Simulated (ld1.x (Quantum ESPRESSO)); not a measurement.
At (Z = 85): TM pseudisation with LDA (PZ), scalar-relativistic reference atom.

The input file (ld1.x (Quantum ESPRESSO) 7.5):

```
&input
   title='At', zed=85., rel=1, dft='PZ', iswitch=3,
   config='[Xe] 4f14 5d10 6s2 6p4.5',
   nld=3, rlderiv=2.00, eminld=-5.0, emaxld=5.0, deld=0.02
 /
 &inputp
   pseudotype=2, tm=.true., lloc=1,
   nlcc=.true., rcore=0.90,
   file_pseudopw='At.UPF', file_wfcaegen='ae.wfc', file_wfcncgen='nc.wfc', file_beta='beta', file_chi='chi'
 /
3
6S  1  0   2.00   0.00  1.70  1.70  0.0
5D  3  2  10.00   0.00  1.85  1.85  0.0
6P  2  1   4.50   0.00  1.80  1.80  0.0
 &test
   configts(1)='5d10 6s2 6p4.5'
 /
```

Command:

```bash
ld1.x < At.in > At.out
```

Resulting log (shortened: banner, matrices, multipoles, cross overlaps and the repeated all-electron block are left out):

```
Program LD1 v.7.5
     --------------------------- All-electron run ----------------------------

     At
     scalar relativistic calculation

     atomic number is 85.00
     dft =PZ   lsd =0 sic =0 latt =0  beta=0.20 tr2=1.0E-14
     Exchange-correlation= PZ
                           (   1   1   0   0   0   0   0)
     mesh =1285 r(mesh) = 100.21809 a.u. xmin = -7.00 dx = 0.01250
     1 Ry =  13.60569312 eV, c = 137.03599908

     n l     nl                  e(Ry)          e(Ha)          e(eV)
     1 0     1S 1( 2.00)     -7046.7069     -3523.3534    -95875.3313
     2 0     2S 1( 2.00)     -1277.8477      -638.9239    -17386.0043
     2 1     2P 1( 6.00)     -1086.9209      -543.4604    -14788.3119
     3 0     3S 1( 2.00)      -311.9966      -155.9983     -4244.9306
     3 1     3P 1( 6.00)      -257.8564      -128.9282     -3508.3154
     4 0     4S 1( 2.00)       -73.6695       -36.8347     -1002.3242
     4 1     4P 1( 6.00)       -55.9411       -27.9706      -761.1178
     3 2     3D 1(10.00)      -205.1738      -102.5869     -2791.5320
     5 0     5S 1( 2.00)       -14.0444        -7.0222      -191.0839
     5 1     5P 1( 6.00)        -8.9120        -4.4560      -121.2542
     4 2     4D 1(10.00)       -36.2264       -18.1132      -492.8859
     4 3     4F 1(14.00)       -14.6422        -7.3211      -199.2176
     5 2     5D 1(10.00)        -3.2388        -1.6194       -44.0660
     6 0     6S 1( 2.00)        -1.7488        -0.8744       -23.7942
     6 1     6P 1( 4.50)        -0.7834        -0.3917       -10.6583

     final scf error:  8.1E-15 reached in  25 iterations

     Etot =  -45711.608748 Ry,  -22855.804374 Ha, -621938.120780 eV

     Ekin =   52245.590756 Ry,   26122.795378 Ha,  710837.474849 eV
     Encl = -114567.561777 Ry,  -57283.780889 Ha,-1558771.087388 eV
     Eh   =   17408.568986 Ry,    8704.284493 Ha,  236855.647337 eV
     Exc  =    -798.206712 Ry,    -399.103356 Ha,  -10860.155578 eV

     normalization and overlap integrals

     s(1S/1S) =  1.000000  <r> =   0.0153  <r2> =    0.0003  r(max) =   0.0093
     s(2S/2S) =  1.000000  <r> =   0.0643  <r2> =    0.0049  r(max) =   0.0541
     s(2P/2P) =  1.000000  <r> =   0.0588  <r2> =    0.0042  r(max) =   0.0454
     s(3S/3S) =  1.000000  <r> =   0.1660  <r2> =    0.0315  r(max) =   0.1526
     s(3P/3P) =  1.000000  <r> =   0.1686  <r2> =    0.0330  r(max) =   0.1545
     s(4S/4S) =  1.000000  <r> =   0.3634  <r2> =    0.1490  r(max) =   0.3438
     s(4P/4P) =  1.000000  <r> =   0.3887  <r2> =    0.1716  r(max) =   0.3660
     s(3D/3D) =  1.000000  <r> =   0.1529  <r2> =    0.0273  r(max) =   0.1249
     s(5S/5S) =  1.000000  <r> =   0.7878  <r2> =    0.6946  r(max) =   0.7370
     s(5P/5P) =  1.000000  <r> =   0.8946  <r2> =    0.9008  r(max) =   0.8145
     s(4D/4D) =  1.000000  <r> =   0.4066  <r2> =    0.1906  r(max) =   0.3706
     s(4F/4F) =  1.000000  <r> =   0.4178  <r2> =    0.2072  r(max) =   0.3270
     s(5D/5D) =  1.000000  <r> =   1.1227  <r2> =    1.4476  r(max) =   0.9703
     s(6S/6S) =  1.000000  <r> =   1.9325  <r2> =    4.2031  r(max) =   1.7029
     s(6P/6P) =  1.000000  <r> =   2.5433  <r2> =    7.3764  r(max) =   2.1326

     ------------------------ End of All-electron run ------------------------

     --------------------- Generating NC pseudopotential ---------------------

      Generating local pot.: lloc=1, matching radius rcloc =   1.8000

      Computing core charge for nlcc:

       r > 0.90 : true rho core
       r < 0.90 : rho core = a sin(br)/r    a=  27.36  b=   2.80

      Integrated core pseudo-charge :  12.92

      Wfc   6S  rcut= 1.703  Using Troullier-Martins method

      Wfc   5D  rcut= 1.836  Using Troullier-Martins method

     ------------------- End of pseudopotential generation -------------------

     Computing logarithmic derivative in   1.99096
     Computing logarithmic derivative in   1.99096
     Computing the partial wave expansion
     R is outside the sphere for l=    0 j= 0.00
       no projector for channel:   1
     R is outside the sphere for l=    2 j= 0.00

     ---------------------- Testing the pseudopotential ----------------------

     At
     scalar relativistic calculation

     atomic number is 85.00   valence charge is 17.00
     dft =PZ   lsd =0 sic =0 latt =0  beta=0.20 tr2=1.0E-14
     mesh =1285 r(mesh) = 100.21809 xmin = -7.00 dx = 0.01250

     n l     nl             e AE (Ry)        e PS (Ry)    De AE-PS (Ry)
     3 2     5D   1(10.00)       -3.23879       -3.23880        0.00000
     1 0     6S   1( 2.00)       -1.74884       -1.74885        0.00001
     2 1     6P   1( 4.50)       -0.78337       -0.78336       -0.00001

     eps = 7.7E-15  iter = 13

     Etot =  -45711.608748 Ry,  -22855.804374 Ha, -621938.120780 eV
     Etotps =  -218.976995 Ry,    -109.488498 Ha,   -2979.333796 eV

     Ekin =      95.924424 Ry,      47.962212 Ha,    1305.118272 eV
     Encl =    -317.050656 Ry,    -158.525328 Ha,   -4313.693936 eV
     Ehrt =     156.624654 Ry,      78.312327 Ha,    2130.986976 eV
     Ecxc =     -52.481644 Ry,     -26.240822 Ha,    -714.049148 eV
     (Ecc =     -26.499655 Ry,     -13.249828 Ha,    -360.546174 eV)
     Epseu=    -101.993772 Ry,     -50.996886 Ha,   -1387.695961 eV

     ---------------------- End of pseudopotential test ----------------------
```

Note: ghost state, extra bound levels that the all-electron valence spectrum of the same l lacks: s at -37.8 eV. A true bound ghost makes a file unfit for plane-wave use.

Generation and configuration tests took about 2.5 s on one core of a shared server CPU.
